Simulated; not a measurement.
A set of 12 reactions (redistribution), with CCSD(T)/CBS values in kJ/mol:

```csv
reaction,ΔE
`[CH3][AlH][Cl]` + `B[CH]([GaH2])[SiH2]F` → `[CH3][Al]([Cl])[GaH2]` + `BC[SiH2]F`,11.4
`CO[SiH](F)OC` + `[AlH2][CH2]Cl` → `CO[SiH2]F` + `C[O][AlH][CH2]Cl`,-29.2
`[NH2][Ti]([OH])([Cl])[Cl]` + `[OH][W]([OH])([F])([Cl])([Cl])[Cl]` → `[NH2][Ti]([Cl])([Cl])[Cl]` + `[OH][W]([OH])([OH])([F])([Cl])[Cl]`,-29.6
`B[SiH2]SC#N` + `C[SiH2][SiH](C)Cl` → `B[SiH2][SiH](C)Cl` + `C[SiH2]SC#N`,-4.7
`[SiH3]C#C[SiH2]Cl` + `BN[SiH2]C` → `BN[SiH2][SiH3]` + `CC#C[SiH2]Cl`,59.0
`[NH2][GaH][SiH3]` + `C[SiH2][SiH](O)O` → `O[SiH](O)[SiH2][SiH3]` + `[CH3][GaH][NH2]`,9.7
`C[SiH](N)O` + `C[O][W]([OH])([OH])([OH])=[S]` → `CO[SiH](C)N` + `[OH][W]([OH])([OH])([OH])=[S]`,22.7
`[CH3][In]([F])[Cl]` + `B[SiH2]CBr` → `[CH3][In]([Cl])[Br]` + `B[SiH2]CF`,-19.0
`[F][Ge]([F])([F])[F]` + `[F][GeH]([F])[SeH]` → `[F][Ge]([F])([F])[SeH]` + `[F][GeH]([F])[F]`,-18.6
`O=C[O][GeH3]` + `N=C(F)[SiH3]` → `N=[C](F)[GeH3]` + `O=CO[SiH3]`,-37.9
`OB(Cl)C[SiH3]` + `[Br][SnH3]` → `OBC[SiH3]` + `[Cl][SnH2][Br]`,4.3
`C[SiH](F)Cl` + `O=C=[N][GaH][Cl]` → `C[Si](F)(Cl)N=C=O` + `[Cl][GaH2]`,-18.0
```

Program: an electronic-structure code. Geometries: PBE0-D4/def2-TZVP. ΔE: electronic, gas phase. CCSD(T)/CBS is the MP2 limit (def2-TZVPP, def2-QZVPP) plus CCSD(T) − MP2 in def2-TZVPP, frozen cores. This one scheme is used for every species. Functionals use def2-TZVPP. B3LYP here is the variant with VWN-RPA as its local correlation; programs differ in this. def2 core potentials past Kr. For Br, Ga, Ge, In, Se, Sn, Ti, W outer-core shells are correlated without core-valence functions, which leaves a few kJ/mol of doubt a bond. Scalar relativity is left out up to krypton. Each species was taken in one conformer, which may not be the lowest. Close contacts that the SMILES don't draw, and that count in the energies: Cl···Al 2.55 Å in `C[O][AlH][CH2]Cl`; S···B 2.08 Å in `B[SiH2]SC#N`; Cl···B 2.25 Å in `B[SiH2][SiH](C)Cl`.

(1) Give the mean, mean absolute and largest difference (level minus CCSD(T)/CBS, kJ/mol) for: r2SCAN-D4, PBE0-D4, B3LYP-D4, ωB97M-V, r2SCAN, PBE0, HF/def2-TZVPP, SCS-MP2/def2-TZVPP, CCSD/def2-TZVPP, CCSD(T)/def2-TZVPP, MP2/def2-QZVPP, SCS-MP2/def2-QZVPP, HF/CBS(def2), CCSD/CBS(def2). (Best estimate.)

The largest T1 diagnostic in the set is 0.025, for `[NH2][Ti]([Cl])([Cl])[Cl]` (customary mark 0.02).

CCSD(T)/CBS is a level of theory with its own doubt, and the functionals carry their triple-zeta basis error, so these figures describe this set and don't rank the functionals.

Answers

(1) The calculation gave: 
| level | mean | mean absolute | largest |
| --- | --- | --- | --- |
| r2SCAN-D4 | -1.6 | 4.3 | -9.4 |
| PBE0-D4 | -2.6 | 5.7 | -19.0 |
| B3LYP-D4 | -2.3 | 4.1 | -10.4 |
| ωB97M-V | -0.9 | 3.3 | -7.4 |
| r2SCAN | -1.6 | 4.4 | -9.4 |
| PBE0 | -2.8 | 5.9 | -18.9 |
| HF/def2-TZVPP | -3.8 | 8.1 | -28.3 |
| SCS-MP2/def2-TZVPP | 2.0 | 2.5 | 6.5 |
| CCSD/def2-TZVPP | 0.1 | 2.3 | 7.7 |
| CCSD(T)/def2-TZVPP | 0.9 | 2.0 | 9.2 |
| MP2/def2-QZVPP | 2.4 | 3.3 | 9.2 |
| SCS-MP2/def2-QZVPP | 1.6 | 1.9 | 7.4 |
| HF/CBS(def2) | -3.8 | 8.3 | -25.5 |
| CCSD/CBS(def2) | -0.8 | 1.6 | -3.7 |

Wall-clock times of runs on species here (4 to 14 atoms): PBE0-D4/def2-TZVPP single point (48 runs), 0.6 to 13 s each on 2 to 4 threads, plus one NVIDIA H100 GPU for 9 of the runs; B3LYP-D4/def2-TZVPP single point (48 runs), 0.8 to 18 s each on 2 to 4 threads, plus one NVIDIA H100 GPU for 9 of the runs; wB97M-V/def2-TZVPP single point (48 runs), 2.2 to 25 s each on 2 to 4 threads, plus one NVIDIA H100 GPU for 9 of the runs; MP2/def2-QZVPP single point (43 runs), 2.5 to 37 s each on 2 to 4 threads, plus one NVIDIA H100 GPU for 9 of the runs; PBE0-D4/def2-TZVP relaxation (48 runs), 2.7 s to 2.4 min each on 2 to 4 threads, plus one NVIDIA H100 GPU for 10 of the runs; PBE0-D4/def2-TZVP vibrational analysis (36 runs), 6 s to 5.9 min each on 2 to 4 threads, plus one NVIDIA H100 GPU for 5 of the runs. They ran on various AMD EPYC, Arm Neoverse and Intel Xeon processors (where recorded). Some hosts and some GPUs were shared with other jobs. The program was a development build.
